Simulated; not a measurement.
Bk II, configuration [Rn] 5f9 6f1 (not the ground configuration). All-electron calculation, scalar-relativistic Kohn-Sham, PBEsol, spin-polarised, spherical densities, finite nucleus; open shells are filled with parallel spins first (spin-orbit coupling, left out, can overturn this in heavy ions); Fermi nuclear charge, rms radius 5.82 fm (estimated from 0.836 A^(1/3) + 0.57 fm). Program: a radial shooting solver on a logarithmic mesh with Libxc functionals. Some entries of the table are withheld. Estimate them.

orbital,occ.,eigenvalue (eV),<r^2> (bohr^2)
1s down,1,-132027.0,0.0002248
1s up,1,-132027.0,0.0002248
2s up,1,-25209.70,0.003334
2s down,1,-25209.68,0.003334
2p up,3,-20547.97,0.003069
2p down,3,-20547.95,0.003069
3s up,1,-6479.756,0.02137
3s down,1,-6479.163,0.02137
3p up,3,-5201.364,0.02341
3p down,3,-5200.740,0.02341
3d up,5,-4178.161,0.01959
3d down,5,-4177.665,0.01958
4s up,1,-1707.772,0.09748
4s down,1,-1707.372,0.09749
4p up,3,-1290.880,0.1154
4p down,3,-1290.533,0.1154
4d up,5,-901.6770,0.1251
4d down,5,-901.2920,0.1251
4f up,7,-500.5860,0.1203
4f down,7,-499.9997,0.1203
5s up,1,-395.8034,0.4046
5s down,1,-393.9423,0.4033
5p up,3,-263.6612,0.5194
5p down,3,-261.2849,0.5174
5d up,5,-132.9577,0.7093
5d down,5,-130.1470,0.7069
6s up,1,-66.0747,1.964
6s down,1,-63.4557,1.994
6p up,3,(1),3.108
6p down,3,(2),3.203
5f up,7,-15.2539,1.806
5f down,2,-12.5360,1.957
7s up,0,-11.8994,13.03
7s down,0,-11.4612,13.60
6d up,0,-10.0269,(3)
6d down,0,-9.2338,(4)
6f up,1,-2.5839,(5)

Answer. 
(1) 6p up eigenvalue (eV): -35.1861
(2) 6p down eigenvalue (eV): -33.2720
(3) 6d up <r^2> (bohr^2): 8.527
(4) 6d down <r^2> (bohr^2): 9.339
(5) 6f up <r^2> (bohr^2): 82.16

Run time: the run behind this needed 0.41 s on one thread of Arm Neoverse V2. The host was shared, so the time is rough.
